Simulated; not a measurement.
Tuning the range parameter of LC-ωPBE so that −HOMO meets the ionisation energy; basis def2-SVP. System: CoCl tetraazaporphyrin (C₁₆H₈ClCoN₈). The state is a singlet with charge 0. Geometry: PBE-D4/def2-SVP. The ionised state is a doublet.

Geometry of the singlet:

Cartesian coordinates in Å:
```
C -0.253 -3.831 1.665
C -0.679 -3.095 2.734
C -0.619 -1.698 2.333
N -0.986 -0.712 3.138
C -0.924 0.553 2.747
C -1.323 1.655 3.609
C -1.150 2.802 2.888
C -0.645 2.406 1.582
N -0.383 3.284 0.626
C 0.075 2.897 -0.555
C 0.370 3.839 -1.624
C 0.798 3.103 -2.692
C 0.766 1.708 -2.281
N 1.106 0.720 -3.095
C 1.067 -0.543 -2.697
C 1.431 -1.647 -3.571
C 1.257 -2.794 -2.850
C 0.786 -2.396 -1.532
N 0.500 -3.276 -0.585
C 0.070 -2.887 0.606
N -0.134 -1.588 1.041
N 0.701 -1.017 -1.449
N 0.349 1.603 -0.965
N -0.488 1.031 1.524
H -0.147 -4.915 1.553
H -1.013 -3.419 3.725
H -1.682 1.513 4.634
H -1.331 3.845 3.167
H 0.249 4.922 -1.517
H 1.119 3.426 -3.688
H 1.773 -1.507 -4.601
H 1.420 -3.839 -3.136
Co -0.017 -0.001 -0.006
Cl -2.064 -0.145 -0.727
```

Single mean-field runs in def2-SVP are fitted with def2-universal-jkfit. The restricted singlet is unstable towards broken spin symmetry in Hartree–Fock (as tested in another run); at LC-ωPBE (ω = 0.10 bohr⁻¹)/def2-SVP, LC-ωPBE (ω = 0.15 bohr⁻¹)/def2-SVP, LC-ωPBE (ω = 0.20 bohr⁻¹)/def2-SVP, LC-ωPBE (ω = 0.30 bohr⁻¹)/def2-SVP this wasn't settled. At LC-ωPBE (ω = 0.30 bohr⁻¹)/def2-SVP the charge 1 doublet is spin-contaminated (final ⟨S²⟩ up to 0.98, 0.75 for a pure state).

| ω (1/bohr) | HOMO (eV) | LUMO (eV) | vertical IE (eV) | HOMO + IE (eV) |
| --- | --- | --- | --- | --- |
| 0.1 | -6.98 | -3.11 | 7.57 | 0.59 |
| 0.15 | -7.29 | -2.59 | 7.55 | 0.26 |
| 0.2 | -7.47 | -2.18 | 7.49 | 0.02 |
| 0.3 | -7.68 | -2.04 | 7.38 | -0.30 |

Question: Where does the tuning condition hold?

Answer: Near ω = 0.21 bohr⁻¹, by linear interpolation.

Time and hardware: 8 timed runs behind this (inputs of 34 atoms) took 6 to 36 s of wall time each (median 15 s), on one NVIDIA H100 GPU, with 2 threads of AMD EPYC 7R13. Launch command: `dft run in.yaml --threads 2 --pin off --events-out ev --progress --plain --max-ram 32768MiB --backend cuda --devices 0, --max-vram 18GiB`. The hosts and some GPUs were shared with other jobs. The program was a development build.
